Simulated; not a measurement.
Species: Cf II. Configuration: [Rn] 5f9 7s2 (not the ground configuration). Method: Dirac Kohn-Sham, PBE, spin-unpolarised, spherical densities, finite nucleus; open shells fill j = l - 1/2 first; Fermi nuclear charge, rms radius 5.84 fm (estimated from 0.836 A^(1/3) + 0.57 fm); computed with a radial shooting solver on a logarithmic mesh with Libxc functionals.

Normalised radial functions P(r) = r R(r) (large component), r in bohr:

r           6p3/2    7s1/2
0.001131   0.0019   0.0308
0.001328   0.0026   0.0336
0.001546   0.0034   0.0363
0.001814   0.0045   0.0392
0.002129   0.0060   0.0420
0.002498   0.0079   0.0446
0.002908   0.0102   0.0468
0.003413   0.0135   0.0486
0.004005   0.0176   0.0496
0.0047     0.0229   0.0497
0.005471   0.0292   0.0485
0.00642    0.0375   0.0456
0.007534   0.0478   0.0406
0.008842   0.0601   0.0333
0.01029    0.0739   0.0240
0.01208    0.0906   0.0115
0.01418    0.1089  -0.0035
0.01663    0.1280  -0.0203
0.01952    0.1462  -0.0379
0.02273    0.1605  -0.0536
0.02667    0.1692  -0.0666
0.0313     0.1674  -0.0732
0.03673    0.1505  -0.0703
0.04275    0.1170  -0.0565
0.05017    0.0620  -0.0297
0.05888   -0.0112   0.0074
0.0691    -0.0942   0.0489
0.08044   -0.1685   0.0832
0.09439   -0.2217   0.1022
0.1108    -0.2274   0.0929
0.13      -0.1699   0.0509
0.1513    -0.0573  -0.0129
0.1776     0.0984  -0.0855
0.2084     0.2446  -0.1348
0.2446     0.3215  -0.1334
0.2847     0.2870  -0.0752
0.3341     0.1287   0.0301
0.3921    -0.1115   0.1389
0.4601    -0.3452   0.1986
0.54      -0.4711   0.1713
0.6286    -0.4272   0.0635
0.7377    -0.2042  -0.0978
0.8657     0.1367  -0.2435
1.016      0.4924  -0.3115
1.183      0.7553  -0.2741
1.388      0.8963  -0.1320
1.629      0.8890   0.0788
1.911      0.7659   0.3047
2.225      0.5919   0.4853
2.611      0.4013   0.6043
3.064      0.2406   0.6354
3.596      0.1262   0.5831
4.186      0.0593   0.4762
4.912      0.0225   0.3385
5.765      0.0070   0.2100
6.765      0.0017   0.1117
7.875      0.0004   0.0520
9.242      0.0000   0.0191
10.85      0.0000   0.0056

6p3/2: eigenvalue -31.699 eV, 4 radial nodes at r = 0.0576, 0.161, 0.365, 0.815 bohr, <r> = 1.69 bohr, 90 % of the charge inside 2.45 bohr. 7s1/2: eigenvalue -10.754 eV, 6 radial nodes at r = 0.0137, 0.0572, 0.147, 0.320, 0.671, 1.54 bohr, <r> = 3.39 bohr, 90 % of the charge inside 4.89 bohr.

The calculation behind this needed 0.28 s (wall time) on one thread (processor not recorded).
